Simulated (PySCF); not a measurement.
## Structure from NMR data

Molecular formula: C₄H₁₀Zn. Simulated spectra:

1H NMR (500 MHz, computed): δ 1.23 (m, 6H), 0.60 (m, 4H).

13C{1H} NMR (computed): δ 12.1 (CH3), 10.9 (CH2).

[PySCF 2.14.0 with density-fitted response routines: σ from GIAO-KT2/pcSseg-2; spin–spin couplings from B3LYP/pcJ-1 (pcSseg-1 on Zn) (without the spin–dipole term); PBE0-D3(BJ)/def2-SVP geometry; one conformer; relativity neglected; gas phase; averaged over atoms made equivalent by symmetry, fast rotation or ring inversion]

Chemical shifts δ = σref − σ; 1H, 13C against TMS, all at this level.

Propose a structure and justify it.

Answers


2 carbon signals for 4 carbons: some carbons are equivalent by symmetry or fast rotation. Carbon types of the structure: 2 × CH2, 2 × CH3, which accounts for all hydrogens. δC 12.1: methyl carbon; saturated and bonded to C and H only. δC 10.9: sp3 CH2 bonded to Zn. δH 1.23: hydrogen on a methyl carbon. δH 0.60: hydrogen on an sp3 CH2 bonded to Zn.

These data were computed for diethylzinc (SMILES C[CH2][Zn][CH2]C).

This is the structure that produced the data.

Multiplet labels drop couplings under 1 Hz and merge nearly equal ones. Couplings among chemically equivalent protons are left out too, so labels in AA′BB′ or AA′XX′ sets are apparent multiplicities. Unscaled 3J(H,H) at this level run about 10 % above measured values. Shifts are as computed. Against solution values, carbons near 30 ppm lie about +3 ppm off and those near 130 ppm about -1 ppm. Of 1211 compounds with measured shifts, 218 miss one by over three times the rms of a fit or turn the order of signals round; such compounds aren't used in these exercises.

Timing: of two timed runs behind this (inputs of 15 atoms), the shorter took 52 s of wall time and the longer 74 s, on one thread of Arm Neoverse V1. Among them: KT2/pcSseg-2 NMR shielding, 74 s. The hosts were shared with other jobs, which can slow a run.
